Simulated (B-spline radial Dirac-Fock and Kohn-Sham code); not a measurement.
**Core-level shifts of neptunium with charge state**

These are calculated numbers from a radial finite-basis atomic code; the model is Dirac-Fock ΔSCF + Breit + QED. Each ion is free and in its tabulated ground configuration. Correlation and solid-state effects are left out.

Reference: Np³⁶⁺, [Kr] 4d10 4f11, with 2s 23699.0 eV, 2p1/2 22870.6 eV, 3d5/2 4903.7 eV, 4s 2667.9 eV, 4d3/2 1966.5 eV. Shifts from it, in eV (a dash: the subshell is empty, belongs to an open shell averaged over j, or its hole state is left out as unreliable):

| ion | configuration | 2s | 2p1/2 | 3d5/2 | 4s | 4d3/2 |
| --- | --- | --- | --- | --- | --- | --- |
| Np³⁷⁺ | [Kr] 4d10 4f10 | +79.8 | +79.5 | +79.6 | +68.2 | +65.3 |
| Np³⁸⁺ | [Kr] 4d10 4f9 | +161.2 | +160.4 | +160.6 | +137.3 | +131.6 |
| Np³⁹⁺ | [Kr] 4d10 4f8 | +244.0 | +242.8 | +243.0 | +207.2 | +198.7 |
| Np⁴⁰⁺ | [Kr] 4d10 4f7 | +328.3 | +326.7 | +326.7 | +278.0 | +266.7 |
| Np⁴¹⁺ | [Kr] 4d10 4f6 | ? | ? | ? | ? | ? |
| Np⁴²⁺ | [Kr] 4d10 4f5 | +501.3 | +498.9 | +498.3 | +422.1 | +405.3 |
| Np⁴³⁺ | [Kr] 4d10 4f4 | +590.1 | +587.2 | +586.1 | +495.3 | +475.9 |
| Np⁴⁴⁺ | [Kr] 4d10 4f3 | +680.3 | +676.9 | +675.2 | +569.4 | +547.3 |

Question: Give the missing shifts for Np⁴¹⁺.

Answer: 2s +414.1, 2p1/2 +412.1, 3d5/2 +411.8, 4s +349.6, 4d3/2 +335.6 (eV).
